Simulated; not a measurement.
Reactions of C$_{2}$H$_{4}$FN (`N=CCF`).

Isolated molecules relaxed with PBE0-D4/def2-TZVP; ΔE leaves out vibrations. CCSD(T)/CBS adds triple-zeta CCSD(T) − MP2 to the extrapolated MP2 energy (def2 sets, frozen cores). This one scheme is used for every species. Elements past krypton have def2 core potentials. For Sn outer-core shells are correlated without core-valence functions, which leaves a few kJ/mol of doubt a bond. One conformer a species, not always the lowest.

(1) Order these by ΔE at CCSD(T)/CBS, lowest first. (An estimate is asked.)
A. `N=CCF` + `[SiH3][SiH3]` → `N=CC[SiH2][SiH3]` + H–F
B. `N=CCF` + `[SH][SnH3]` → `N=C[S][SnH3]` + `CF`
C. `N=CCF` + `NCF` → `FCNCF` + `C=N`
D. `N=CCF` + `CC(O)F` → `CC(F)OC=N` + `CF`
E. `N=CCF` + NH₃ → `N=CCN` + H–F

Largest T1 diagnostic: 0.015, for `N=C[S][SnH3]`.

Answers

(1) A (-20.9 kcal/mol), E (-4.8 kcal/mol), D (-0.2 kcal/mol), B (+1.9 kcal/mol), C (+5.2 kcal/mol).

Wall times of runs on species here: PBE0-D4/def2-TZVP vibrational analysis (10 runs), 1.2 s to 3.9 min each. They ran on 2 threads of various AMD EPYC, Arm Neoverse and Intel Xeon processors (where recorded). Some shared hosts; development build.
